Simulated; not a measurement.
Input for the program: U-CCSD(T)/def2-SVP on H5InO (SMILES O.[InH3]), a point of a bond scan (R = 1.929 Å). Elements past Kr take the def2 small-core potentials; no spin–orbit coupling. The run froze 10 orbitals, filled d shells among them.

Input:
```yaml
crystal:
  periodic: [false, false, false]
  atoms:
    - {symbol: In, position_ang: [-0.36095221, 0.17309919, -0.05440383]}
    - {symbol: H, position_ang: [-0.82083159, 0.51181412, 1.57891590]}
    - {symbol: H, position_ang: [0.36856977, 1.41742178, -1.02914216]}
    - {symbol: H, position_ang: [-0.94566902, -1.26456799, -0.84299448]}
    - {symbol: O, position_ang: [1.83588546, -0.87356374, 0.37552369]}
    - {symbol: H, position_ang: [3.24105348, 0.10207666, -0.51693905]}
    - {symbol: H, position_ang: [1.85903622, -1.77227471, 0.02552668]}
basis:
  gaussian:
    orbitals: def2-SVP
correlation: {method: ccsd_t, electrons: outside_noble_gas}
scf: {omitted_lower_state_checks: [cluster_reference]}
magnetization: {spin_polarized: true, initial_magnetization: 0}
```

It printed:

```
WARN dft: RAYON_NUM_THREADS=1 ignored (pool sized by the plan → 1); use --threads N
Functional definition: HF
these checks for a lower state are left out or cut short: cluster_reference
integrals: 0.07 GiB planned
725 factors; integrals over basis functions are off by at most 8.5e-4 eV
mean field: 0.20 GiB planned
mean field evaluation 1: about -7252.3463 eV, gradient 2.6e1 eV
mean field evaluation 2: about -7252.3904 eV, gradient 2.6e1 eV
mean field evaluation 4: about -7256.2963 eV, gradient 2.5e0 eV
mean field evaluation 8: about -7256.3987 eV, gradient 6.8e-2 eV
mean field evaluation 16: about -7256.9052 eV, gradient 3.2e0 eV
mean field evaluation 32: about -7258.4629 eV, gradient 1.5e-1 eV
mean field -7258.46355446 eV, -266.7436156632 hartree, gradient 4.5e-6 eV, S^2 0.880131; 7 other end points of the search recorded, 0 dependent functions left out
10 core orbitals not correlated, not the lowest: weight in the atoms' cores, before any rotation towards them, 0.990 or more for the frozen orbitals, at most 0.005 for the correlated occupied ones
reference -7258.46355446 eV, -266.7436156632 hartree; 7, 7 occupied and 48, 48 virtual orbitals, 725 factors
second order -6.27800728 eV of doubles, -0.00000000 eV of singles
coupled cluster: 0.20 GiB planned
cycle   1  -6.95527594 eV  change   -6.8e-1 eV  update   7.6e-2
cycle   2  -7.28038171 eV  change   -3.3e-1 eV  update   3.4e-2
cycle   3  -7.33844378 eV  change   -5.8e-2 eV  update   2.5e-2
cycle   4  -7.38256358 eV  change   -4.4e-2 eV  update   2.1e-2
cycle   5  -7.43208170 eV  change   -5.0e-2 eV  update   1.6e-2
cycle   6  -7.49286825 eV  change   -6.1e-2 eV  update   1.2e-2
cycle   7  -7.55258854 eV  change   -6.0e-2 eV  update   8.9e-3
cycle   8  -7.58025600 eV  change   -2.8e-2 eV  update   5.4e-3
cycle   9  -7.59314736 eV  change   -1.3e-2 eV  update   3.5e-3
cycle  10  -7.59620949 eV  change   -3.1e-3 eV  update   2.5e-3
cycle  11  -7.59999715 eV  change   -3.8e-3 eV  update   1.8e-3
cycle  12  -7.60103387 eV  change   -1.0e-3 eV  update   1.3e-3
cycle  13  -7.60096448 eV  change    6.9e-5 eV  update   1.0e-3
cycle  14  -7.60199521 eV  change   -1.0e-3 eV  update   7.7e-4
cycle  15  -7.60122646 eV  change    7.7e-4 eV  update   4.2e-4
cycle  16  -7.60122683 eV  change   -3.7e-7 eV  update   2.5e-4
cycle  17  -7.60135436 eV  change   -1.3e-4 eV  update   1.6e-4
cycle  18  -7.60155506 eV  change   -2.0e-4 eV  update   1.1e-4
cycle  19  -7.60173655 eV  change   -1.8e-4 eV  update   8.6e-5
cycle  20  -7.60165773 eV  change    7.9e-5 eV  update   6.4e-5
cycle  21  -7.60151760 eV  change    1.4e-4 eV  update   4.2e-5
cycle  22  -7.60136545 eV  change    1.5e-4 eV  update   2.4e-5
cycle  23  -7.60131935 eV  change    4.6e-5 eV  update   1.1e-5
cycle  24  -7.60132088 eV  change   -1.5e-6 eV  update   6.3e-6
cycle  25  -7.60132948 eV  change   -8.6e-6 eV  update   4.1e-6
cycle  26  -7.60133973 eV  change   -1.0e-5 eV  update   2.7e-6
cycle  27  -7.60134594 eV  change   -6.2e-6 eV  update   1.9e-6
coupled cluster: 0.20 GiB planned
perturbative correction -0.23962994 eV, -0.0088062378 hartree
Total energy: -7266.30453034 eV, -267.0317662120 hartree
Checks for a lower state left out: cluster_reference
```

The run converged. Its determinant has ⟨S²⟩ = 0.88, a mixture of spin states.

Cost: roughly 7 core-seconds.
